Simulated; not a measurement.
Q: Cf67+, configuration [Ar] 3d10 4s2 4p1. Method: Dirac Kohn-Sham, PBE, spin-unpolarised, spherical densities, point nucleus; open shells are shared between the two j in proportion to 2j + 1; computed with a radial shooting solver on a logarithmic mesh with Libxc functionals. Some entries of the table are withheld. Estimate them.

orbital      occ.  eigenvalue (eV)  <r> (bohr)  <1/r> (bohr^-1)
1s1/2           2        -139872.1     0.01236            139.0
2s1/2           2        -30258.11         (1)            35.71
2p1/2           2        -29390.78         (2)            35.52
2p3/2           4        -24091.94         (3)            24.59
3s1/2           2        -10783.26      0.1311            13.12
3p1/2           2              (4)      0.1225              (5)
3p3/2           4              (6)      0.1409              (7)
3d3/2           4        -8559.401         (8)            9.954
3d5/2           6        -8302.048         (9)            9.412
4s1/2           2        -5334.101      0.2593            6.338
4p1/2    0.333333        -5167.786        (10)            6.248
4p3/2    0.666667        -4709.005        (11)            5.218
4d3/2           0        -4472.440      0.2646            5.104
4d5/2           0        -4379.138      0.2714            4.907
5s1/2           0        -3177.902      0.4324            3.720

A: 
(1) 2s1/2 <r> (bohr): 0.05096
(2) 2p1/2 <r> (bohr): 0.04089
(3) 2p3/2 <r> (bohr): 0.05192
(4) 3p1/2 eigenvalue (eV): -10406.05
(5) 3p1/2 <1/r> (bohr^-1): 12.98
(6) 3p3/2 eigenvalue (eV): -9110.477
(7) 3p3/2 <1/r> (bohr^-1): 10.08
(8) 3d3/2 <r> (bohr): 0.1207
(9) 3d5/2 <r> (bohr): 0.1260
(10) 4p1/2 <r> (bohr): 0.2536
(11) 4p3/2 <r> (bohr): 0.2794

Timing: the calculation behind this took 0.1 s of wall time on one thread (processor not recorded).
